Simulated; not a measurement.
**Molecular dynamics of Cl$_{2}$FGeH**

Input file:

```yaml
crystal:
  periodic: [false, false, false]
  atoms:
    - { symbol: Ge, position_ang: [-0.003981, -0.007491, -0.057784] }
    - { symbol: F, position_ang: [0.015855, 0.026806, 1.674244] }
    - { symbol: Cl, position_ang: [2.041196, 0.020039, -0.707775] }
    - { symbol: Cl, position_ang: [-1.002497, 1.777425, -0.70834] }
    - { symbol: H, position_ang: [-0.732673, -1.270079, -0.515146] }
basis:
  gaussian: { orbitals: def2-SVP }
hamiltonian:
  xc: b3lyp
md:
  timestep: 0.5
  n_steps: 150
  ensemble: nvt_langevin
  temperature: 1000.0
  initial_velocities: maxwell_boltzmann
  seed: 896174
  friction: 0.02
```

Run as:

```bash
$ dft run input.yaml --threads 1 --pin off --max-ram 2048MiB --backend cpu --events-out ev --progress --plain --runs-dir out
```

It starts from a relaxed structure.

Output, in part (one step line in 2, the closing report, with atoms numbered from 0):

```
md step     0: t =     0.00 fs  T =   800.0 K  F+E_penalty+E_count = -84284.67084240 eV  E_kin = 0.517040 eV  (27 SCF iters)
md step     2: t =     1.00 fs  T =   945.7 K  F+E_penalty+E_count = -84284.65884072 eV  E_kin = 0.611195 eV  (30 SCF iters)
md step     4: t =     2.00 fs  T =   826.9 K  F+E_penalty+E_count = -84284.63093816 eV  E_kin = 0.534401 eV  (31 SCF iters)
md step     6: t =     3.00 fs  T =   844.1 K  F+E_penalty+E_count = -84284.60391935 eV  E_kin = 0.545548 eV  (31 SCF iters)
md step     8: t =     4.00 fs  T =   728.9 K  F+E_penalty+E_count = -84284.58592816 eV  E_kin = 0.471057 eV  (31 SCF iters)
md step    10: t =     5.00 fs  T =   629.2 K  F+E_penalty+E_count = -84284.56743378 eV  E_kin = 0.406682 eV  (30 SCF iters)
md step    12: t =     6.00 fs  T =   685.8 K  F+E_penalty+E_count = -84284.53685232 eV  E_kin = 0.443254 eV  (30 SCF iters)
md step    14: t =     7.00 fs  T =   597.4 K  F+E_penalty+E_count = -84284.49085035 eV  E_kin = 0.386093 eV  (30 SCF iters)
md step    16: t =     8.00 fs  T =   593.8 K  F+E_penalty+E_count = -84284.43318664 eV  E_kin = 0.383769 eV  (30 SCF iters)
md step    18: t =     9.00 fs  T =   560.7 K  F+E_penalty+E_count = -84284.38565516 eV  E_kin = 0.362352 eV  (28 SCF iters)
md step    20: t =    10.00 fs  T =   625.5 K  F+E_penalty+E_count = -84284.36603774 eV  E_kin = 0.404232 eV  (24 SCF iters)
md step    22: t =    11.00 fs  T =   750.2 K  F+E_penalty+E_count = -84284.36777886 eV  E_kin = 0.484867 eV  (24 SCF iters)
md step    24: t =    12.00 fs  T =   825.2 K  F+E_penalty+E_count = -84284.39619703 eV  E_kin = 0.533352 eV  (25 SCF iters)
md step    26: t =    13.00 fs  T =   933.3 K  F+E_penalty+E_count = -84284.44105514 eV  E_kin = 0.603195 eV  (30 SCF iters)
md step    28: t =    14.00 fs  T =  1063.9 K  F+E_penalty+E_count = -84284.47698314 eV  E_kin = 0.687623 eV  (30 SCF iters)
md step    30: t =    15.00 fs  T =  1115.0 K  F+E_penalty+E_count = -84284.48255470 eV  E_kin = 0.720639 eV  (31 SCF iters)
md step    32: t =    16.00 fs  T =  1018.5 K  F+E_penalty+E_count = -84284.47803963 eV  E_kin = 0.658281 eV  (31 SCF iters)
md step    34: t =    17.00 fs  T =   934.8 K  F+E_penalty+E_count = -84284.48101729 eV  E_kin = 0.604135 eV  (24 SCF iters)
md step    36: t =    18.00 fs  T =   964.6 K  F+E_penalty+E_count = -84284.51175750 eV  E_kin = 0.623450 eV  (28 SCF iters)
md step    38: t =    19.00 fs  T =  1028.3 K  F+E_penalty+E_count = -84284.55617822 eV  E_kin = 0.664568 eV  (27 SCF iters)
md step    40: t =    20.00 fs  T =  1006.5 K  F+E_penalty+E_count = -84284.59100877 eV  E_kin = 0.650489 eV  (27 SCF iters)
md step    42: t =    21.00 fs  T =  1128.3 K  F+E_penalty+E_count = -84284.60731083 eV  E_kin = 0.729211 eV  (30 SCF iters)
md step    44: t =    22.00 fs  T =  1055.8 K  F+E_penalty+E_count = -84284.60739952 eV  E_kin = 0.682383 eV  (30 SCF iters)
md step    46: t =    23.00 fs  T =  1136.2 K  F+E_penalty+E_count = -84284.59656564 eV  E_kin = 0.734347 eV  (30 SCF iters)
md step    48: t =    24.00 fs  T =   948.6 K  F+E_penalty+E_count = -84284.58182204 eV  E_kin = 0.613077 eV  (30 SCF iters)
md step    50: t =    25.00 fs  T =   926.4 K  F+E_penalty+E_count = -84284.56687906 eV  E_kin = 0.598730 eV  (30 SCF iters)
md step    52: t =    26.00 fs  T =  1059.4 K  F+E_penalty+E_count = -84284.54811623 eV  E_kin = 0.684711 eV  (27 SCF iters)
md step    54: t =    27.00 fs  T =   927.9 K  F+E_penalty+E_count = -84284.52905174 eV  E_kin = 0.599688 eV  (27 SCF iters)
md step    56: t =    28.00 fs  T =   898.7 K  F+E_penalty+E_count = -84284.50821634 eV  E_kin = 0.580841 eV  (27 SCF iters)
md step    58: t =    29.00 fs  T =   749.0 K  F+E_penalty+E_count = -84284.48629650 eV  E_kin = 0.484078 eV  (24 SCF iters)
md step    60: t =    30.00 fs  T =   754.8 K  F+E_penalty+E_count = -84284.47365263 eV  E_kin = 0.487837 eV  (24 SCF iters)
md step    62: t =    31.00 fs  T =   774.8 K  F+E_penalty+E_count = -84284.46840383 eV  E_kin = 0.500780 eV  (27 SCF iters)
md step    64: t =    32.00 fs  T =   741.2 K  F+E_penalty+E_count = -84284.46610839 eV  E_kin = 0.479011 eV  (30 SCF iters)
md step    66: t =    33.00 fs  T =   723.2 K  F+E_penalty+E_count = -84284.46666415 eV  E_kin = 0.467392 eV  (25 SCF iters)
md step    68: t =    34.00 fs  T =   740.8 K  F+E_penalty+E_count = -84284.46944195 eV  E_kin = 0.478764 eV  (24 SCF iters)
md step    70: t =    35.00 fs  T =   977.3 K  F+E_penalty+E_count = -84284.48619966 eV  E_kin = 0.631633 eV  (30 SCF iters)
md step    72: t =    36.00 fs  T =  1159.5 K  F+E_penalty+E_count = -84284.50603953 eV  E_kin = 0.749398 eV  (29 SCF iters)
md step    74: t =    37.00 fs  T =  1052.3 K  F+E_penalty+E_count = -84284.52370378 eV  E_kin = 0.680114 eV  (30 SCF iters)
md step    76: t =    38.00 fs  T =  1020.1 K  F+E_penalty+E_count = -84284.53223200 eV  E_kin = 0.659294 eV  (28 SCF iters)
md step    78: t =    39.00 fs  T =  1112.5 K  F+E_penalty+E_count = -84284.52714450 eV  E_kin = 0.718997 eV  (28 SCF iters)
md step    80: t =    40.00 fs  T =   842.0 K  F+E_penalty+E_count = -84284.51642423 eV  E_kin = 0.544168 eV  (28 SCF iters)
md step    82: t =    41.00 fs  T =   773.7 K  F+E_penalty+E_count = -84284.50315658 eV  E_kin = 0.500065 eV  (24 SCF iters)
md step    84: t =    42.00 fs  T =   815.0 K  F+E_penalty+E_count = -84284.48776698 eV  E_kin = 0.526737 eV  (24 SCF iters)
md step    86: t =    43.00 fs  T =   839.1 K  F+E_penalty+E_count = -84284.47566595 eV  E_kin = 0.542296 eV  (24 SCF iters)
md step    88: t =    44.00 fs  T =   884.4 K  F+E_penalty+E_count = -84284.46042699 eV  E_kin = 0.571569 eV  (24 SCF iters)
md step    90: t =    45.00 fs  T =   901.5 K  F+E_penalty+E_count = -84284.44408003 eV  E_kin = 0.582656 eV  (25 SCF iters)
md step    92: t =    46.00 fs  T =   901.9 K  F+E_penalty+E_count = -84284.42653655 eV  E_kin = 0.582916 eV  (25 SCF iters)
md step    94: t =    47.00 fs  T =  1028.9 K  F+E_penalty+E_count = -84284.40908181 eV  E_kin = 0.664998 eV  (25 SCF iters)
md step    96: t =    48.00 fs  T =   987.6 K  F+E_penalty+E_count = -84284.39719717 eV  E_kin = 0.638298 eV  (24 SCF iters)
md step    98: t =    49.00 fs  T =   819.3 K  F+E_penalty+E_count = -84284.38261019 eV  E_kin = 0.529526 eV  (24 SCF iters)
md step   100: t =    50.00 fs  T =   801.7 K  F+E_penalty+E_count = -84284.36979716 eV  E_kin = 0.518158 eV  (24 SCF iters)
md step   102: t =    51.00 fs  T =   906.4 K  F+E_penalty+E_count = -84284.36182802 eV  E_kin = 0.585779 eV  (26 SCF iters)
md step   104: t =    52.00 fs  T =   829.1 K  F+E_penalty+E_count = -84284.35313040 eV  E_kin = 0.535875 eV  (24 SCF iters)
md step   106: t =    53.00 fs  T =  1007.6 K  F+E_penalty+E_count = -84284.34074689 eV  E_kin = 0.651228 eV  (24 SCF iters)
md step   108: t =    54.00 fs  T =   899.0 K  F+E_penalty+E_count = -84284.32899686 eV  E_kin = 0.581053 eV  (24 SCF iters)
md step   110: t =    55.00 fs  T =  1001.0 K  F+E_penalty+E_count = -84284.32518422 eV  E_kin = 0.646938 eV  (23 SCF iters)
md step   112: t =    56.00 fs  T =   996.4 K  F+E_penalty+E_count = -84284.32577956 eV  E_kin = 0.643978 eV  (24 SCF iters)
md step   114: t =    57.00 fs  T =   992.2 K  F+E_penalty+E_count = -84284.32818277 eV  E_kin = 0.641269 eV  (24 SCF iters)
md step   116: t =    58.00 fs  T =  1205.9 K  F+E_penalty+E_count = -84284.32846607 eV  E_kin = 0.779348 eV  (24 SCF iters)
md step   118: t =    59.00 fs  T =  1284.6 K  F+E_penalty+E_count = -84284.33079963 eV  E_kin = 0.830213 eV  (25 SCF iters)
md step   120: t =    60.00 fs  T =  1322.5 K  F+E_penalty+E_count = -84284.33611376 eV  E_kin = 0.854721 eV  (24 SCF iters)
md step   122: t =    61.00 fs  T =  1390.7 K  F+E_penalty+E_count = -84284.34025818 eV  E_kin = 0.898802 eV  (23 SCF iters)
md step   124: t =    62.00 fs  T =  1265.4 K  F+E_penalty+E_count = -84284.34893865 eV  E_kin = 0.817846 eV  (26 SCF iters)
md step   126: t =    63.00 fs  T =  1141.8 K  F+E_penalty+E_count = -84284.36166629 eV  E_kin = 0.737972 eV  (24 SCF iters)
md step   128: t =    64.00 fs  T =  1338.4 K  F+E_penalty+E_count = -84284.37722245 eV  E_kin = 0.864995 eV  (31 SCF iters)
md step   130: t =    65.00 fs  T =  1366.1 K  F+E_penalty+E_count = -84284.38695381 eV  E_kin = 0.882900 eV  (31 SCF iters)
md step   132: t =    66.00 fs  T =  1360.8 K  F+E_penalty+E_count = -84284.38371261 eV  E_kin = 0.879512 eV  (31 SCF iters)
md step   134: t =    67.00 fs  T =  1341.4 K  F+E_penalty+E_count = -84284.36740827 eV  E_kin = 0.866962 eV  (32 SCF iters)
md step   136: t =    68.00 fs  T =  1431.8 K  F+E_penalty+E_count = -84284.33590545 eV  E_kin = 0.925377 eV  (31 SCF iters)
md step   138: t =    69.00 fs  T =  1500.6 K  F+E_penalty+E_count = -84284.31369922 eV  E_kin = 0.969848 eV  (31 SCF iters)
md step   140: t =    70.00 fs  T =  1415.0 K  F+E_penalty+E_count = -84284.31076026 eV  E_kin = 0.914493 eV  (31 SCF iters)
md step   142: t =    71.00 fs  T =  1293.0 K  F+E_penalty+E_count = -84284.32432567 eV  E_kin = 0.835691 eV  (28 SCF iters)
md step   144: t =    72.00 fs  T =  1288.1 K  F+E_penalty+E_count = -84284.34172986 eV  E_kin = 0.832513 eV  (30 SCF iters)
md step   146: t =    73.00 fs  T =  1241.4 K  F+E_penalty+E_count = -84284.34845488 eV  E_kin = 0.802291 eV  (31 SCF iters)
md step   148: t =    74.00 fs  T =  1172.3 K  F+E_penalty+E_count = -84284.33751879 eV  E_kin = 0.757675 eV  (31 SCF iters)
md step   150: t =    75.00 fs  T =  1089.9 K  F+E_penalty+E_count = -84284.31091799 eV  E_kin = 0.704421 eV  (27 SCF iters)
Total energy: -84284.31112533 eV, -3097.3913038980 hartree
Atom 0 at    -0.115937     0.259660    -0.364252 Å, force     0.886080     1.055840     0.559046 eV/Å
Atom 1 at    -0.292607     0.120718     1.336364 Å, force    -0.538779    -0.070693     0.727308 eV/Å
Atom 2 at     2.057496     0.253786    -0.307237 Å, force    -0.341203    -0.372944    -0.658217 eV/Å
Atom 3 at    -0.700791     2.219477    -0.992486 Å, force    -0.026371     0.325942    -0.082297 eV/Å
Atom 4 at    -1.178094    -0.600303    -0.958172 Å, force     0.020273    -0.938144    -0.545841 eV/Å
Dipole moment:    -0.167561    -0.304098    -0.370825 e Å
```

All steps were run. The mean temperature of the second half is 11 % above the set value. A run of 0.075 ps of so small a system gives no equilibrium averages.

The same pairs are bonded in the first frame and the last. Pairs count as bonded within 1.25 times the sum of covalent radii (0.12 Å more for H–H).

Last frame:

```xyz
5
Properties=species:S:1:pos:R:3
Ge -0.116 0.260 -0.364
F -0.293 0.121 1.336
Cl 2.058 0.254 -0.307
Cl -0.701 2.220 -0.993
H -1.178 -0.600 -0.958
```

Run time: 4.8 min on 1 thread of Intel(R) Xeon(R) Platinum 8488C (Sapphire Rapids), with other jobs on the host, peak memory 0.2 GiB.
